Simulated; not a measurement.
Rh III, 43 electrons, occupied as [Kr] 4d7. All-electron calculation, Dirac Kohn-Sham, LDA (Slater exchange, Perdew-Wang correlation), spin-unpolarised, spherical densities, point nucleus; open shells fill j = l - 1/2 first. Program: a radial shooting solver on a logarithmic mesh with Libxc functionals.

Normalised radial functions P(r) = r R(r) (large component), r in bohr:

```
   r/bohr * 4p3/2, o 5s1/2 (the largest magnitude, 1.09, reaches the edge; | marks zero, & curves that meet)
 0.003056                             *o
 0.004108                             *o
  0.00548                             *o
 0.007308                             * o
 0.009748                             |*o
    0.013                             |*o
  0.01734                             | &
  0.02313                             | o*
  0.03085                             |o   *
  0.04147                             o      *
  0.05531                           o |        *
  0.07378                          o  |         *
   0.0984                         o   |       *
   0.1312                           o |  *
    0.175                        *    |o
   0.2335                 *           |   o
   0.3114               *             |    o
   0.4186                       *     | o
   0.5584                        o    |        *
   0.7447                    o        |                      *
   0.9933                        o    |                          *
    1.325                             |   o                *
    1.767                             |          *  o
    2.357                             |   *             o
    3.143                             |*            o
    4.226                             *      o
    5.637                             * o
    7.518                             &
    10.03                             &
```

4p3/2: eigenvalue -70.029 eV, 2 radial nodes at r = 0.149, 0.477 bohr, <r> = 1.08 bohr, 90 % of the charge inside 1.61 bohr. 5s1/2 (empty): eigenvalue -19.979 eV, 4 radial nodes at r = 0.0411, 0.164, 0.452, 1.17 bohr, <r> = 2.64 bohr, 90 % of the charge inside 3.81 bohr.

Cost: the calculation behind this took 0.18 s of wall time on one thread of Arm Neoverse N1. The host was shared, so the time is rough.
